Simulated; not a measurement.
All-electron atom: Rn43+ in [Kr] 4d6 6s1 (not the ground configuration).

All-electron calculation, scalar-relativistic Kohn-Sham, BLYP, spin-polarised, spherical densities, finite nucleus; open shells are filled with parallel spins first (spin-orbit coupling, left out, can overturn this in heavy ions); Fermi nuclear charge, rms radius 5.6915 fm. Program: a radial shooting solver on a logarithmic mesh with Libxc functionals.

Energy parts (hartree):
| part | energy |
|---|---|
| total | -22317.8800 |
| kinetic | 25753.1266 |
| electron-nucleus | -52691.2281 |
| Hartree | 4958.3306 |
| exchange-correlation | -338.1091 |

Orbitals (lengths in bohr, moments of r in powers of bohr):
\begin{tabular}{lrrr}
orbital & occ. & eigenvalue (hartree) & <1/r> \\ \hline
1s up & 1 & -3696.262 & 109.2 \\
1s down & 1 & -3696.247 & 109.2 \\
2s up & 1 & -734.0976 & 25.70 \\
2s down & 1 & -733.8952 & 25.71 \\
2p up & 3 & -634.0637 & 22.18 \\
2p down & 3 & -633.8924 & 22.19 \\
3s up & 1 & -234.6008 & 9.603 \\
3s down & 1 & -234.4951 & 9.604 \\
3p up & 3 & -206.1845 & 8.599 \\
3p down & 3 & -206.0677 & 8.601 \\
3d up & 5 & -179.4504 & 8.031 \\
3d down & 5 & -179.2793 & 8.031 \\
4s up & 1 & -103.5857 & 4.534 \\
4s down & 1 & -103.1131 & 4.532 \\
4p up & 3 & -93.29141 & 4.141 \\
4p down & 3 & -92.82971 & 4.135 \\
4d up & 5 & -82.75865 & 3.858 \\
4d down & 1 & -82.29840 & 3.854 \\
6s up & 1 & -36.94559 & 1.639 \\
\end{tabular}

The highest occupied level is 6s up at -1005.3 eV. The electron density at the nucleus is 4.1e+06 e/bohr^3 (large components only).

Run time: the run behind this took 0.26 s (wall time) on one thread (processor not recorded).
